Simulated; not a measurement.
A made-up structure of C2H3NSi, singlet:

N1  (1.029, -2.332, 0.804)
C2  (0.761, -1.216, 0.661)
C3  (0.428, 0.136, 0.479)
Si4  (-0.712, 0.681, -0.678)
H5  (0.973, -1.417, 1.681)
H6  (-1.010, 2.120, -0.811)
H7  (-1.431, -0.241, -1.575)
(Å)

It is relaxed with PBE-D4/def2-SVP and then PBE0-D4/def2-TZVP. Atoms count as bonded within 1.22 times the sum of their covalent radii (H–H: 0.88 Å). The end point is not checked to be a true minimum.

(1) Does its bonding change? (Judge from chemistry; the calculation decides.)

## Answers

(1) The calculation gives: Yes. Formed: N1–H5; broken: C2–H5.

Where it ends: The first stage lowers the energy by 3.53 eV in 14 steps. It ends as C₂H₃NSi (N=C=C=[SiH2]):
```xyz
7
angstrom
N 1.1918 -2.0938 1.3369
C 0.6096 -1.2074 0.7245
C -0.0385 -0.3744 0.0075
Si -0.8798 0.7235 -0.9205
H 1.7320 -1.8309 2.1542
H -0.9093 2.1723 -0.6297
H -1.6668 0.3415 -2.1115
```

For scale, one of the runs: PBE0-D4/def2-TZVP relaxation, 148 basis functions, launched by `dft run in.yaml --threads 2 --pin off --events-out ev --progress --plain --max-ram 4352MiB`. Hardware: 2 CPU threads of an Arm Neoverse V1, shared host. Wall time about 42 s.
